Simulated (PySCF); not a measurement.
Start geometry of C8H22Al2 ((Me2Al-mu-Et)2) from GFN2-xTB (Å):
```
atom  x, y, z in Å
Al1   -0.4319   -1.2975    0.2908
C2     0.6693   -2.8332    0.1119
C3    -2.4221   -1.5747    0.8535
C4     0.5595    0.2288    1.6665
C5    -0.5545    1.1894    2.2456
Al6    1.0413    0.7484   -0.4084
C7     2.7962   -0.1795   -0.8593
C8     1.0799    2.7327   -0.6218
C9    -0.5740   -0.1149   -1.5961
C10   -1.7834    0.7990   -1.7330
H11    0.8672   -3.1397   -0.8833
H12    0.2162   -3.6753    0.6151
H13    1.5757   -2.6896    0.5772
H14   -3.1261   -0.7398    1.0129
H15   -2.8379   -2.3128    0.1863
H16   -2.3380   -2.0422    1.8695
H17    1.4792    0.6622    1.8614
H18    0.4217   -0.6690    2.3300
H19   -0.3445    1.3854    3.3368
H20   -0.5898    2.1781    1.7567
H21   -1.6075    0.8167    2.1728
H22    3.4513    0.4745   -1.3988
H23    2.6883   -0.9942   -1.5993
H24    3.3185   -0.5253   -0.0144
H25    0.1996    3.2684   -0.3267
H26    1.2272    3.0094   -1.6519
H27    1.8547    3.0822    0.0245
H28    0.1735    0.1852   -2.4110
H29   -0.8870   -1.1517   -2.0212
H30   -1.5127    1.8675   -1.5554
H31   -2.5774    0.4893   -1.0668
H32   -2.1767    0.7740   -2.8226
```

What comes out of this run: PBE0-D3(BJ)/def2-SVP geometry optimisation, gas phase (PySCF 2.14.0)?

```
atom  x, y, z in Å
Al1   -0.698   -1.109    0.234
C2     0.004   -2.945    0.170
C3    -2.582   -0.787    0.674
C4     0.484    0.009    1.657
C5    -0.274    1.073    2.454
Al6    1.147    0.595   -0.316
C7     2.854   -0.312   -0.680
C8     1.028    2.551   -0.404
C9    -0.330   -0.188   -1.689
C10   -1.413    0.787   -2.158
H11   -0.567   -3.565   -0.543
H12   -0.075   -3.445    1.150
H13    1.062   -2.996   -0.135
H14   -2.885    0.272    0.671
H15   -3.236   -1.318   -0.040
H16   -2.819   -1.194    1.673
H17    1.576    0.155    1.795
H18    0.389   -0.973    2.165
H19    0.062    1.115    3.502
H20   -0.136    2.076    2.025
H21   -1.356    0.876    2.463
H22    3.224   -0.071   -1.692
H23    2.797   -1.410   -0.611
H24    3.639    0.017    0.023
H25    0.024    2.962   -0.217
H26    1.348    2.907   -1.398
H27    1.712    3.013    0.329
H28    0.573   -0.060   -2.323
H29   -0.598   -1.220   -1.995
H30   -1.144    1.829   -1.935
H31   -2.375    0.591   -1.663
H32   -1.582    0.716   -3.244
```

The energy falls by 1.145 eV over 23 energy and gradient evaluations, the largest force component goes from 0.0925 to 2.7e-04 Eh/bohr, and the atoms move by 0.550 Å rms after alignment. The bond that changes most is Al1–C3 (ends: aluminium bonded to 4 C; carbon bonded to Al and 3 H), which shortens by 0.125 Å. Bonds longer at the end by more than 0.005 Å: 13 of 32; shorter: 16. Among the angles that change most is H17–C4–H18, from 109.4° to 98.3°. Among the dihedrals that turn most is C9–Al6–C7–H23, from -2° to -56°. Rotational constants go from 953.1, 726.9, 672.2 to 937.4, 735.9, 726.9 MHz. The orientation of the end geometry is arbitrary; only internal coordinates are fixed.

The run used 258 basis functions and 145 SCF cycles in all. Hardware: 2 threads, AMD EPYC 7R43 (x86_64) (shared host). Cost: 16 min wall, 37 min CPU, 1.6 GiB resident at most.

PBE0-D3(BJ)/def2-SVP frequencies: not computed here.
